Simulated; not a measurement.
Ta4+, 69 electrons, occupied as [Xe] 4f14 6d1 (not the ground configuration).

Method: Dirac Kohn-Sham, PBEsol, spin-unpolarised, spherical densities, point nucleus; open shells fill j = l - 1/2 first; computed with a radial shooting solver on a logarithmic mesh with Libxc functionals.

Energy parts (hartree):
part                       energy
total                 -15617.3438
kinetic                17534.8093
electron-nucleus      -38836.1204
Hartree                 5995.0927
exchange-correlation    -311.1255

Orbitals (lengths in bohr, moments of r in powers of bohr):
| orbital | occ. | eigenvalue (hartree) | <1/r> | <r^2> |
|---|---|---|---|---|
| 1s1/2 | 2 | -2473.387 | 85.45 | 0.0004788 |
| 2s1/2 | 2 | -426.1999 | 20.75 | 0.007318 |
| 2p1/2 | 2 | -407.3972 | 20.71 | 0.005235 |
| 2p3/2 | 4 | -360.7406 | 17.50 | 0.006438 |
| 3s1/2 | 2 | -99.02137 | 7.612 | 0.04788 |
| 3p1/2 | 2 | -90.66988 | 7.527 | 0.04399 |
| 3p3/2 | 4 | -80.62595 | 6.697 | 0.05062 |
| 3d3/2 | 4 | -66.52991 | 6.590 | 0.03933 |
| 3d5/2 | 6 | -64.34152 | 6.393 | 0.04115 |
| 4s1/2 | 2 | -21.62501 | 3.196 | 0.2379 |
| 4p1/2 | 2 | -18.18440 | 3.085 | 0.2460 |
| 4p3/2 | 4 | -15.86934 | 2.795 | 0.2821 |
| 4d3/2 | 4 | -10.21788 | 2.578 | 0.3098 |
| 4d5/2 | 6 | -9.79268 | 2.508 | 0.3236 |
| 5s1/2 | 2 | -4.47127 | 1.239 | 1.321 |
| 5p1/2 | 2 | -3.45052 | 1.120 | 1.584 |
| 5p3/2 | 4 | -3.10437 | 1.026 | 1.828 |
| 4f5/2 | 6 | -2.76347 | 2.027 | 0.4950 |
| 4f7/2 | 8 | -2.69008 | 1.998 | 0.5113 |
| 6d3/2 | 1 | -0.78729 | 0.3385 | 16.29 |
| 6d5/2 | 0 | -0.77848 | 0.3352 | 16.64 |

The highest occupied level is 6d3/2 at -21.423 eV. The density falls to 0.001 e/bohr^3 at r = 4.59 bohr.

Run time: the run behind this took 0.25 s on one thread (processor not recorded).
